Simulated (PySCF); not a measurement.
CH₂I, charge +1, singlet, geometry from GFN2-xTB (a state made from the parent by changing its charge) (core potentials on I).

PySCF was given this input:
```python
from pyscf import gto, scf, dft

mol = gto.M(
    atom='''
C    -1.700271   -0.019340   -0.013370
I     0.277372    0.003155    0.002181
H    -2.260058    0.918110   -0.044799
H    -2.239016   -0.969285    0.009421
''',
    basis='def2-qzvpp',
    ecp={'I': 'def2-qzvpp'},
    charge=1,
    spin=0,
    verbose=4,
)

mf = dft.RKS(mol)
mf.xc = 'b3lyp'
mf = mf.density_fit(auxbasis='def2-universal-jkfit')
mf.kernel()
mf.analyze()
```

Task: What does this run give for the number of basis functions, HOMO energy, HOMO-LUMO gap, nuclear repulsion energy?

Result: 
```
Property                        Value
-------------------------  ----------
number of basis functions         199
HOMO energy                 -14.13 eV
HOMO-LUMO gap                 3.38 eV
nuclear repulsion energy   56.0345 Eh
```

Task: Roughly what does it cost on one core?

Result: very roughly 11 core-seconds.
